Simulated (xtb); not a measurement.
C6H6, triplet, geometry from GFN2-xTB (a higher spin typed on purpose: for a closed-shell molecule this is an excited state).

Here is a job for xtb.
```
$ xtb mol.xyz --gfn 0 --uhf 2 --json

# file mol.xyz
12

C     -0.84506378     1.12846096     0.22175988
C     -1.39443514    -0.06865515    -0.09830087
C     -0.57097837    -1.20700359    -0.30573960
C      0.82993445    -1.12351932    -0.08797213
C      1.40682046     0.06054851     0.23221639
C      0.60278941     1.27193957     0.08684995
H     -1.44888616     1.98096673     0.49236662
H     -2.46819299    -0.19836118    -0.08793953
H     -1.03058254    -2.17716369    -0.40813274
H      1.40885967    -2.03697827    -0.06993663
H      2.44694749     0.13344312     0.51045673
H      0.91745239     1.92746746    -0.72969618
```

### Question
Predict the partial charges in atom order from xtb with GFN0-xTB.

### Answer
C1 -0.09, C2 -0.09, C3 -0.09, C4 -0.09, C5 -0.09, C6 -0.09, H7 0.09, H8 0.09, H9 0.09, H10 0.09, H11 0.09, H12 0.10

### Question
Estimate the total energy that GFN0-xTB returns for this input.

### Answer
-15.8183 Eh
